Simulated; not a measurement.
Z-matrix (Å, degrees):
```
C
N 1 1.451
H 1 1.096 2 108.7
H 1 1.099 2 113.3 3 -119.9
H 1 1.092 2 110.7 3 117.8
C 2 1.451 1 114.0 3 60.3
Sn 2 1.978 1 118.2 3 -154.2
H 6 1.099 2 113.3 1 59.7
H 6 1.096 2 108.7 1 -60.2
H 6 1.092 2 110.7 1 -178.0
F 7 1.901 2 118.9 1 -72.4
F 7 1.893 2 110.0 1 48.0
F 7 1.893 2 110.0 1 167.3
```

The species carries charge 0 and has multiplicity 1. Sn takes the def2 core potential.

Q: List the PBE0/def2-TZVPP orbital energies in eV (the Gaussian-basis code of the program). (Best estimate.)

A: Computed: Occupied: -673.55, -673.55, -673.43, -392.54, -279.52, -279.52, -141.67, -96.37, -96.35, -96.27, -33.00, -32.94, -32.59, -30.18, -30.08, -30.07, -29.31, -29.25, -25.89, -20.72, -18.14, -15.51, -13.85, -13.56, -13.53, -12.66, -12.64, -11.93, -11.77, -11.67, -11.63, -11.55, -11.42, -11.37, -11.21, -10.32, -7.46. Lowest empty: -2.29, 0.41, 0.42, 1.08, 1.78, 2.37, 2.44, 2.75.
